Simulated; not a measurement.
Results of a calculation; reference values are marked as such.
Pu, configuration [Rn] 5f6 7s2 (the NIST ground configuration).

Code: a radial shooting solver on a logarithmic mesh with Libxc functionals. Model: scalar-relativistic Kohn-Sham, PBE, spin-unpolarised, spherical densities, point nucleus.

Energy parts (eV):
| part | energy |
|---|---|
| total | -804669.29 |
| kinetic | 956868.38 |
| electron-nucleus | -2046806.86 |
| Hartree | 298626.21 |
| exchange-correlation | -13357.02 |

Orbitals (lengths in bohr, moments of r in powers of bohr; <r^-3> diverges for s and p1/2):
orbital  occ.  eigenvalue (eV)  <r^-3>       <r^4>      <r>      <r^2>
1s          2        -122410.5       -   1.737e-07  0.01320  0.0002455
2s          2        -23075.22       -  0.00002355  0.05542   0.003660
2p          6        -19004.15   52130  0.00002199  0.05200   0.003317
3s          2        -5865.230       -   0.0008300   0.1430    0.02345
3p          6        -4741.918   12750    0.001009   0.1479    0.02540
3d         10        -3804.336    1388   0.0007813   0.1347    0.02119
4s          2        -1512.203       -     0.01659   0.3091     0.1078
4p          6        -1145.878    3391     0.02334   0.3340     0.1266
4d         10        -789.8243   337.9     0.02913   0.3462     0.1378
4f         14        -416.4731   76.22     0.03241   0.3404     0.1354
5s          2        -337.3560       -      0.2912   0.6390     0.4562
5p          6        -223.0010   821.6      0.4850   0.7210     0.5832
5d         10        -105.9733   67.14      0.9869   0.8433     0.8077
6s          2         -49.0148       -       7.262    1.416      2.242
6p          6         -22.3813   124.5       19.49    1.778      3.569
7s          2          -3.8522       -       595.1    4.128      19.36
5f          6          -1.9723   6.379       23.69    1.442      2.728

The highest occupied level is 5f at -1.972 eV. For comparison, the ionisation energy in NIST's Atomic Spectra Database is 6.026 eV (measured). In exact Kohn-Sham theory the highest level is minus the ionisation energy, but local and semilocal functionals leave it too shallow, through self-interaction and a potential that decays too fast; potentials with the right tail come closer.

Beside tabulated values, note that spin-unpolarised runs miss the spin-polarisation part of the exchange energy of open shells, and scalar-relativistic runs lack spin-orbit coupling.

Timing: the run behind this needed 0.28 s on one thread (processor not recorded).
